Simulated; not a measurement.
Total energies of C₃H₇AlS (`C=[C]([AlH2])SC`).

```
atom    x (Å)    y (Å)    z (Å)
  C1   0.3133  -0.3652  -2.1058
  C2   0.1847  -0.1127  -0.7906
 Al3  -1.5753  -0.5955  -0.1118
  S4   1.5387   0.5727   0.0716
  C5   0.9265   0.7335   1.7520
  H6   1.2245  -0.1628  -2.6671
  H7  -0.5102  -0.7912  -2.6709
  H8  -2.0246  -0.4161   1.3984
  H9  -2.5596  -1.1983  -1.1975
 H10   1.7468   1.1623   2.3288
 H11   0.6649  -0.2335   2.1832
 H12   0.0704   1.4068   1.8096
```

Total charge 0; spin multiplicity 1. The structure was optimised at the PBE0-D4/def2-TZVP level. It is one conformer, not always the lowest. Basis def2-TZVPP, the Gaussian-basis code of the program.

RPA on PBE orbitals: Hartree–Fock energy of these orbitals -757.09117 Eh, correlation -1.30574 Eh (frozen core).

| functional | energy without D4 (Eh) | D4 term (kJ/mol) |
| --- | --- | --- |
| LDA (SPW92) | -755.62302 | – |
| PBE | -758.69805 | -28.5 |
| revPBE | -759.01343 | -83.7 |
| BLYP | -759.11124 | -62.4 |
| r2SCAN | -759.04483 | -7.0 |
| B97M-V | -759.02686 | – |
| PBE0 | -758.77091 | -24.2 |
| B3LYP | -759.22313 | -46.2 |
| r2SCANh | -759.03585 | -7.5 |
| r2SCAN0 | -759.02357 | -8.3 |
| HSE06 (plane-wave form) | -758.75011 | -22.7 |
| BHLYP | -759.09603 | -36.5 |
| CAM-B3LYP | -759.11710 | -24.7 |
| LC-ωPBE | -758.89252 | – |
| ωB97X-V | -759.03976 | – |
| ωB97M-V | -759.06925 | – |
| B2PLYP | -758.81739 | – |
| PBE-QIDH | -758.57857 | – |

B3LYP takes the VWN-RPA correlation (the form of Gaussian; ORCA's B3LYP/G). HSE06 is the plane-wave form, built on full-range PBE exchange. The double hybrids freeze the cores in their second-order part.

LC-ωPBE has ω = 0.4 bohr⁻¹.

Wall times of runs on this molecule (12 atoms): LC-wPBE/def2-TZVPP single point, 3.5 s; PBE0-D4/def2-TZVPP single point, 3.9 s; wB97X-V/def2-TZVPP single point, 9.5 s; wB97M-V/def2-TZVPP single point, 14 s; PBE0-D4/def2-TZVP relaxation, 60 s; PBE0-D4/def2-TZVP vibrational analysis, 3.4 min. They ran on 4 threads of Arm Neoverse V1 (where recorded). Some hosts were shared, and the program was a development build.
